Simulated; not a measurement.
All-electron atom: the mendelevium ion Md54+ in [Kr] 4d10 4f1. All-electron calculation, Dirac Kohn-Sham, relativistic LDA (MacDonald-Vosko exchange, VWN5 correlation), spin-unpolarised, spherical densities, finite nucleus; open shells fill j = l - 1/2 first; Fermi nuclear charge, rms radius 5.89 fm (estimated from 0.836 A^(1/3) + 0.57 fm). Program: a radial shooting solver on a logarithmic mesh with Libxc functionals.

Normalised radial functions P(r) = r R(r) (large component), r in bohr:

r,4p1/2,4d3/2,4d5/2
0.001637,0.1479,0.0009,0.0002
0.002081,0.1829,0.0015,0.0005
0.002645,0.2272,0.0025,0.0009
0.003336,0.2812,0.0042,0.0018
0.00424,0.3514,0.0073,0.0034
0.00539,0.4386,0.0126,0.0067
0.006853,0.5443,0.0218,0.0128
0.008711,0.6672,0.0379,0.0242
0.01107,0.7998,0.0654,0.0449
0.01397,0.9213,0.1099,0.0803
0.01775,1.0091,0.1846,0.1427
0.02257,1.0098,0.3020,0.2451
0.02869,0.8611,0.4763,0.4036
0.03648,0.5063,0.7139,0.6288
0.046,-0.0416,0.9881,0.9015
0.05848,-0.7277,1.2580,1.1903
0.07434,-1.2955,1.3913,1.3713
0.0945,-1.3979,1.2172,1.2716
0.1201,-0.7726,0.5991,0.7332
0.1515,0.4288,-0.3813,-0.2027
0.1926,1.7190,-1.4704,-1.3144
0.2448,2.3169,-2.1236,-2.0569
0.3113,1.9493,-2.0089,-2.0413
0.3957,1.0806,-1.3102,-1.3869
0.499,0.3960,-0.5884,-0.6479
0.6344,0.0822,-0.1592,-0.1832
0.8064,0.0088,-0.0236,-0.0286

4p1/2: eigenvalue -4218.0 eV, 2 radial nodes at r = 0.0453, 0.141 bohr, <r> = 0.256 bohr, 90 % of the charge inside 0.369 bohr. 4d3/2: eigenvalue -3475.8 eV, 1 radial node at r = 0.139 bohr, <r> = 0.275 bohr, 90 % of the charge inside 0.402 bohr. 4d5/2: eigenvalue -3387.1 eV, 1 radial node at r = 0.145 bohr, <r> = 0.283 bohr, 90 % of the charge inside 0.413 bohr.

The calculation behind this took 0.1 s of wall time on one thread (processor not recorded).
